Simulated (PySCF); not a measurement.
# Structure from NMR data

The spectra below were simulated for a compound C₄H₁₃FSi₄.

¹H NMR (600 MHz, computed): δ 5.84 (m, 1H), 4.69 (m, 1H), 4.67 (m, 1H), 4.43 (m, 1H), 4.39 (m, 1H), 4.23 (m, 1H), 4.19 (m, 1H), 2.78 (m, 1H), 2.45 (m, 1H), 1.86 (m, 1H), 1.74 (m, 1H), 1.60 (m, 1H), 1.37 (m, 1H).

¹³C{¹H} NMR (computed): δ 47.4 (CH), 28.8 (CH2), 20.1 (CH), 19.7 (CH2).

[PySCF: shielding tensors at PBE0/pcSseg-1 (GIAO); geometry: GFN2-xTB; in vacuum; a single conformation; no relativistic terms]

Shifts are taken against calculated references (same method and geometry level): ¹H (σ = 31.72 ppm), ¹³C (σ = 186.93 ppm) against TMS.

Question: Choose the structure that fits.
A. F[Si@@H]1[SiH2][SiH2][Si@H]1C1CCC1
B. C=C(C)[Si@@]1(F)[SiH2][SiH2][Si@@H]1C
C. F[Si@@H]1CC[C@H]1C1[SiH2][SiH2][SiH2]1
D. C=C(C)[Si@@]1(F)[SiH2][SiH2][Si@H]1C
E. C=C/C=C\[Si]([SiH3])([SiH3])[SiH2]F

Answer: C. 

1. Rings plus π bonds: 2 (2 rings in the answer).
2. 4 carbon signals for 4 carbons: no two carbons are equivalent.
3. Carbon types of the structure: 2 × CH, 2 × CH2, leaving 7 H on heteroatoms.
4. δC 47.4: sp3 CH bonded to Si.
5. δC 28.8: sp3 CH2 in a ring; aliphatic region, no heteroatom directly attached.
6. δH 4.23, 4.19: hydrogen on a silicon bonded to 2 Si, in a 4-membered ring.
7. δH 2.78: hydrogen on an sp3 CH bonded to Si.
8. δH 1.74, 1.60: hydrogen on an sp3 CH2 bonded to Si.

The others: C=C(C)[Si@@]1(F)[SiH2][SiH2][Si@@H]1C would give 9 signals for carbon-bound and other non-exchanging H, not 13; F[Si@@H]1[SiH2][SiH2][Si@H]1C1CCC1 has carbons computed at 27.4, 27.0, 19.9, 16.9, with a different DEPT pattern; C=C/C=C\[Si]([SiH3])([SiH3])[SiH2]F would give 7 signals for carbon-bound and other non-exchanging H, not 13; C=C(C)[Si@@]1(F)[SiH2][SiH2][Si@H]1C would give 9 signals for carbon-bound and other non-exchanging H, not 13.

Splittings by ¹⁹F in the carbon and heteronuclear signals aren't shown, as no couplings were computed. Shifts are as computed. Against solution values, carbons near 30 ppm lie about +3 ppm off and those near 130 ppm about +5 ppm. Of 1309 compounds with measured shifts, 239 miss one by over three times the rms of a fit or turn the order of signals round; such compounds aren't used in these exercises. No couplings were computed; multiplicities are counted from neighbouring protons, with m where these are inequivalent, close in shift, in a saturated or five-membered ring or joined by F or P, and br s for small geminal =CH2 splittings.

Timing: 5 timed runs behind this (PBE0/pcSseg-1 NMR shielding; inputs of 22 atoms) took 90 s to 2.3 min of wall time each (median 1.9 min), on one thread of Arm Neoverse N1 or Arm Neoverse V2. The hosts were shared with other jobs.
